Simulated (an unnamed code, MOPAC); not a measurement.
System: GeH2, net charge 0, singlet state. SMILES: [GeH2]
Coordinates optimised at B3LYP-D3(BJ)/def2-TZVP (unnamed code):
```xyz
3

Ge    -0.0030    -0.0010     0.0661
H      0.0397    -1.1207    -1.0751
H      0.0547     1.1536    -1.0391
```
Charge 0, spin multiplicity 1.

Unscaled harmonic wavenumbers (cm⁻¹) in rising order, each level at its own minimum reached from this structure; the order of modes can differ between levels, and a negative number is imaginary. B3LYP-D3(BJ)/def2-TZVP (unnamed code): 936, 1895, 1903.

AM1 (MOPAC): 122, 1932, 1953. Zero-point energy 5.7 against 6.8 kcal/mol; where all levels lie over 400 cm⁻¹, the wavenumbers are on average 1.023 times those of B3LYP-D3(BJ)/def2-TZVP.

PM6 (MOPAC): 768, 2207, 2239. Zero-point energy 7.5 against 6.8 kcal/mol; where all levels lie over 400 cm⁻¹, the wavenumbers are on average 1.171 times those of B3LYP-D3(BJ)/def2-TZVP.
